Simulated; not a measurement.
All-electron atom: the polonium ion Po80+ in [He] 2s2. Calculated with a radial shooting solver on a logarithmic mesh with Libxc functionals: scalar-relativistic Kohn-Sham, PBE, spin-polarised, spherical densities, finite nucleus; Fermi nuclear charge, rms radius 5.5628 fm.

Unscreened Slater integrals over Kohn-Sham orbitals (hartree). They are taken over the spin-up orbitals.

F0(2s,2s): 14.385
F0(2s,1s): 20.476
G0(2s,1s): 2.2183
F0(1s,1s): 61.687

The calculation behind this needed 0.06 s of wall time on one thread (processor not recorded).
